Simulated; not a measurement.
Isoelectronic series with 7 electrons, each ion in its NIST ground configuration. Calculated with a radial shooting solver on a logarithmic mesh with Libxc functionals: scalar-relativistic Kohn-Sham, PBEsol, spin-polarised, spherical densities, finite nucleus; open shells are filled with parallel spins first (spin-orbit coupling, left out, can overturn this in heavy ions); Fermi nuclear charge, rms radius of each element as measured or else 0.836 A^(1/3) + 0.57 fm. Total energies (hartree) and mean radii <r> (bohr) (* marks an orbital that is empty in some or all of the ions):

ion	configuration	E (hartree)	2p down*	2p up	2s down	2s up	1s down
Ce51+	[He] 2s2 2p3	-5452.1662	0.08846	0.08812	0.1017	0.1014	0.02451
Eu56+	[He] 2s2 2p3	-6512.8526	0.08055	0.08027	0.09210	0.09186	0.02226
Er61+	[He] 2s2 2p3	-7685.5128	0.07383	0.07359	0.08390	0.08370	0.02032
Ta66+	[He] 2s2 2p3	-8977.1455	0.06803	0.06783	0.07676	0.07659	0.01862
Pt71+	[He] 2s2 2p3	-10396.1315	0.06298	0.06281	0.07045	0.07031	0.01711
Bi76+	[He] 2s2 2p3	-11952.5187	0.05854	0.05839	0.06483	0.06471	0.01576
Ra81+	[He] 2s2 2p3	-13658.2554	0.05459	0.05446	0.05975	0.05965	0.01453
Np86+	[He] 2s2 2p3	-15529.1168	0.05105	0.05093	0.05513	0.05505	0.01341
Cf91+	[He] 2s2 2p3	-17582.9793	0.04786	0.04776	0.05088	0.05081	0.01237
Lr96+	[He] 2s2 2p3	-19843.3408	0.04497	0.04488	0.04694	0.04688	0.01140
Hs101+	[He] 2s2 2p3	-22341.3618	0.04233	0.04225	0.04324	0.04320	0.01049

Run times: 11 timed runs behind this took 0.07 to 0.08 s of wall time each (median 0.07 s), on one thread (processor not recorded).
